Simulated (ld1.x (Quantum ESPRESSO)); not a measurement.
## PBE TM dataset for gold, scalar-relativistic all-electron reference.

ld1.x (Quantum ESPRESSO) 7.5 was run on this input:

```
&input
   title='Au', zed=79., rel=1, dft='PBE', iswitch=3,
   config='[Xe] 4f14 5d10 6s1 6p0',
   nld=3, rlderiv=2.55, eminld=-10.0, emaxld=5.0, deld=0.04
 /
 &inputp
   pseudotype=2, tm=.true., lloc=-2, rcloc=1.10,
   nlcc=.false.,
   file_pseudopw='Au.UPF', file_wfcaegen='ae.wfc', file_wfcncgen='nc.wfc', file_beta='beta', file_chi='chi'
 /
3
5S  1  0   2.00   0.00  0.95  0.95  0.0
5P  2  1   6.00   0.00  1.20  1.20  0.0
5D  3  2  10.00   0.00  2.35  2.35  0.0
 &test
   configts(1)='5s2 5p6 5d10 6s1 6p0'
 /
```

Command:

```bash
ld1.x < Au.in > Au.out
```

Resulting log (shortened: banner, matrices, multipoles, cross overlaps and the repeated all-electron block are left out):

```
Program LD1 v.7.5
     --------------------------- All-electron run ----------------------------

     Au
     scalar relativistic calculation

     atomic number is 79.00
     dft =PBE   lsd =0 sic =0 latt =0  beta=0.20 tr2=1.0E-14
     Exchange-correlation= PBE
                           (   1   4   3   4   0   0   0)
     mesh =1279 r(mesh) = 100.03820 a.u. xmin = -7.00 dx = 0.01250
     1 Ry =  13.60569312 eV, c = 137.03599908

     n l     nl                  e(Ry)          e(Ha)          e(eV)
     1 0     1S 1( 2.00)     -5937.8510     -2968.9255    -80788.5789
     2 0     2S 1( 2.00)     -1047.6448      -523.8224    -14253.9334
     2 1     2P 1( 6.00)      -905.5357      -452.7678    -12320.4405
     3 0     3S 1( 2.00)      -247.2699      -123.6349     -3364.2783
     3 1     3P 1( 6.00)      -206.0597      -103.0298     -2803.5848
     4 0     4S 1( 2.00)       -53.6700       -26.8350      -730.2170
     4 1     4P 1( 6.00)       -40.1602       -20.0801      -546.4072
     3 2     3D 1(10.00)      -162.0868       -81.0434     -2205.3027
     5 0     5S 1( 2.00)        -7.9649        -3.9825      -108.3683
     5 1     5P 1( 6.00)        -4.3939        -2.1969       -59.7817
     4 2     4D 1(10.00)       -23.9531       -11.9765      -325.8979
     4 3     4F 1(14.00)        -5.9624        -2.9812       -81.1221
     5 2     5D 1(10.00)        -0.5054        -0.2527        -6.8769
     6 0     6S 1( 1.00)        -0.4235        -0.2117        -5.7619
     6 1     6P 1( 0.00)        -0.0566        -0.0283        -0.7702

     final scf error:  3.7E-15 reached in  36 iterations

     Etot =  -38023.750736 Ry,  -19011.875368 Ha, -517339.483893 eV

     Ekin =   42555.914499 Ry,   21277.957249 Ha,  579002.713236 eV
     Encl =  -94627.523971 Ry,  -47313.761986 Ha,-1287473.052139 eV
     Eh   =   14772.435361 Ry,    7386.217681 Ha,  200989.222207 eV
     Exc  =    -724.576625 Ry,    -362.288312 Ha,   -9858.367198 eV

     normalization and overlap integrals

     s(1S/1S) =  1.000000  <r> =   0.0169  <r2> =    0.0004  r(max) =   0.0104
     s(2S/2S) =  1.000000  <r> =   0.0711  <r2> =    0.0060  r(max) =   0.0604
     s(2P/2P) =  1.000000  <r> =   0.0642  <r2> =    0.0050  r(max) =   0.0501
     s(3S/3S) =  1.000000  <r> =   0.1838  <r2> =    0.0386  r(max) =   0.1704
     s(3P/3P) =  1.000000  <r> =   0.1851  <r2> =    0.0397  r(max) =   0.1683
     s(4S/4S) =  1.000000  <r> =   0.4070  <r2> =    0.1869  r(max) =   0.3841
     s(4P/4P) =  1.000000  <r> =   0.4335  <r2> =    0.2136  r(max) =   0.4038
     s(3D/3D) =  1.000000  <r> =   0.1677  <r2> =    0.0329  r(max) =   0.1378
     s(5S/5S) =  1.000000  <r> =   0.9270  <r2> =    0.9644  r(max) =   0.8441
     s(5P/5P) =  1.000000  <r> =   1.0731  <r2> =    1.3040  r(max) =   0.9565
     s(4D/4D) =  1.000000  <r> =   0.4584  <r2> =    0.2428  r(max) =   0.4088
     s(4F/4F) =  1.000000  <r> =   0.4987  <r2> =    0.3015  r(max) =   0.3746
     s(5D/5D) =  1.000000  <r> =   1.6193  <r2> =    3.1846  r(max) =   1.2129
     s(6S/6S) =  1.000000  <r> =   2.8675  <r2> =    9.5123  r(max) =   2.3234
     s(6P/6P) =  1.000000  <r> =   5.0740  <r2> =   31.4105  r(max) =   3.6439

     ------------------------ End of All-electron run ------------------------

     --------------------- Generating NC pseudopotential ---------------------

      Generating local potential from pseudized AE potential:
      Matching radius rcloc =   1.1000
      Enforcing V''(0)=0 (lloc=-2)

      Local pseudo, rcloc= 1.111 Estimated cut-off energy=    25.62 Ry

      Wfc   5S  rcut= 0.957  Using Troullier-Martins method

      Wfc   5P  rcut= 1.198  Using Troullier-Martins method

      Wfc   5D  rcut= 2.353  Using Troullier-Martins method

     ------------------- End of pseudopotential generation -------------------

     Computing logarithmic derivative in   2.55186
     Computing logarithmic derivative in   2.55186
     Computing the partial wave expansion
     R is outside the sphere for l=    0 j= 0.00
     R is outside the sphere for l=    1 j= 0.00
     R is outside the sphere for l=    2 j= 0.00

     ---------------------- Testing the pseudopotential ----------------------

     Au
     scalar relativistic calculation

     atomic number is 79.00   valence charge is 19.00
     dft =PBE   lsd =0 sic =0 latt =0  beta=0.20 tr2=1.0E-14
     mesh =1279 r(mesh) = 100.03820 xmin = -7.00 dx = 0.01250

     n l     nl             e AE (Ry)        e PS (Ry)    De AE-PS (Ry)
     1 0     5S   1( 2.00)       -7.96492       -7.96513        0.00021
     2 1     5P   1( 6.00)       -4.39388       -4.39395        0.00007
     3 2     5D   1(10.00)       -0.50544       -0.50544        0.00000
     2 0     6S   1( 1.00)       -0.42349       -0.42796        0.00447
     3 1     6P   1( 0.00)       -0.05661       -0.05794        0.00133

     eps = 8.4E-15  iter = 17

     Etot =  -38023.750736 Ry,  -19011.875368 Ha, -517339.483893 eV
     Etotps =  -271.383221 Ry,    -135.691610 Ha,   -3692.356823 eV

     Ekin =      86.034765 Ry,      43.017382 Ha,    1170.562608 eV
     Encl =    -585.117012 Ry,    -292.558506 Ha,   -7960.922501 eV
     Ehrt =     231.269492 Ry,     115.634746 Ha,    3146.581737 eV
     Ecxc =     -25.377915 Ry,     -12.688957 Ha,    -345.284123 eV
     Epseu=      21.807449 Ry,      10.903724 Ha,     296.705456 eV

     ---------------------- End of pseudopotential test ----------------------
```

Generation and configuration tests took about 1.7 s on one core of a shared server CPU.
